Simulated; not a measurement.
The rubidium ion Rb4+, configuration [Ar] 3d10 4s2 4p2 4d1 (not the ground configuration). Method: scalar-relativistic Kohn-Sham, r2SCAN, spin-polarised, spherical densities, finite nucleus; open shells are filled with parallel spins first (spin-orbit coupling, left out, can overturn this in heavy ions); meta-GGA in the generalised Kohn-Sham scheme; Fermi nuclear charge, rms radius 4.2036 fm; computed with a radial shooting solver on a logarithmic mesh with Libxc functionals.

Normalised radial functions P(r) = r R(r), r in bohr:

r         4s down  4p down    4d up
0.002327   0.0537   0.0014   0.0000
0.003055   0.0678   0.0023   0.0000
0.003977   0.0843   0.0037   0.0000
0.005221   0.1042   0.0061   0.0000
0.006798   0.1260   0.0098   0.0001
0.008923   0.1500   0.0159   0.0002
0.01162    0.1723   0.0252   0.0004
0.01525    0.1903   0.0400   0.0009
0.01986    0.1966   0.0614   0.0019
0.02607    0.1829   0.0930   0.0040
0.03394    0.1405   0.1345   0.0081
0.04455    0.0590   0.1874   0.0160
0.05801   -0.0563   0.2423   0.0303
0.07614   -0.1935   0.2872   0.0558
0.09915   -0.3023   0.2940   0.0960
0.1301    -0.3239   0.2302   0.1570
0.1695    -0.2010   0.0780   0.2331
0.2224     0.0720  -0.1546   0.3155
0.2896     0.3741  -0.3781   0.3713
0.3802     0.5249  -0.4762   0.3637
0.499      0.3457  -0.3290   0.2524
0.6498    -0.1216   0.0449   0.0374
0.8529    -0.6669   0.5205  -0.2636
1.111     -0.9763   0.8628  -0.5633
1.458     -0.9124   0.9163  -0.7657
1.898     -0.5881   0.6830  -0.7683
2.491     -0.2489   0.3471  -0.5723
3.244     -0.0672   0.1158  -0.3116
4.258     -0.0095   0.0222  -0.1098
5.545     -0.0007   0.0025  -0.0238

4s down: eigenvalue -78.353 eV, 3 radial nodes at r = 0.0514, 0.209, 0.612 bohr, <r> = 1.35 bohr, 90 % of the charge inside 1.96 bohr. 4p down (empty): eigenvalue -59.364 eV, 2 radial nodes at r = 0.187, 0.633 bohr, <r> = 1.49 bohr, 90 % of the charge inside 2.18 bohr. 4d up: eigenvalue -37.414 eV, 1 radial node at r = 0.674 bohr, <r> = 1.92 bohr, 90 % of the charge inside 2.87 bohr.

Cost: the calculation behind this took 0.21 s of wall time on one thread of Arm Neoverse N1. The host was shared, so the time is rough.
